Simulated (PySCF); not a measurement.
C3H5BN2.
InChI=1S/C3H5BN2/c4-6-3-1-2-5/h1H2,4H3

Linear response at PBE0/def2-SVPD (PySCF, frozen core in the response, non-relativistic). Isolated species at its PBE0-D3(BJ)/def2-SVP geometry, gas phase.

Static isotropic polarisability: 69.42 au (10.29 Å³), principal values 48.4, 58.3, 101.5 au.

(1) What is the polarisability at 1064 nm and at the sodium D line?

(2) What is the isotropic C6 coefficient between two such molecules, C6 = (3/π)∫α(iω)² dω?

(3) Which effective excitation energy ω̄ makes London's formula C6 = (3/4)α²ω̄ exact here?

(4) How anisotropic is the static polarisability, by Δα² = ½[(α1 − α2)² + (α2 − α3)² + (α3 − α1)²]?

(5) What three-body coefficient follows from the one-pole estimate C9 = (3/4)·α·C6?

(6) The lowest 6 singlets have (eV, f): 5.26, 0.001; 5.47, 0.012; 5.54, 0.004; 6.40, 0.447; 6.64, 0.005; 6.70, 0.071. What share of the static polarisability do they carry in the sum over states α = Σ f/ω²?

Results:

(1) 70.26 au at 1064 nm (+1.2 %), 72.31 au at 589.3 nm (+4.2 %). The rise at 589.3 nm is 3.43 times that at 1064 nm; a pure ω² law gives 3.26. The lowest singlet lies at 236 nm, shorter than both wavelengths.

(2) 1743 au (Eh·bohr⁶) by a ten-point quadrature over imaginary frequencies, which is 1040 eV·Å⁶ or 100 J·nm⁶/mol.

(3) ω̄ = 4·C6/(3α²) = 0.482 Eh = 13.1 eV. A one-pole form α(ω) = α/(1 − ω²/ω̄²) fitted to the 1064 nm value gives 10.6 eV. London's choice of the ionisation energy (10.40 eV, ΔSCF at the same level) gives C6 = 1380 au, 21 % too low.

(4) Δα = 48.9 au, or 0.71 of the isotropic value.

(5) 90700 au. This is an estimate from the two numbers above, not a computed integral.

(6) 9.75 au, 14.0 % of α; the largest term, 8.10 au, is that of the state at 6.40 eV. Their oscillator strengths add up to 0.54. Higher states carry the rest.

Cost: of two timed runs behind this (TDDFT PBE0/def2-SVPD; inputs of 11 atoms), the shorter needed 36 s of wall time and the longer 40 s, on one thread (processor not recorded).
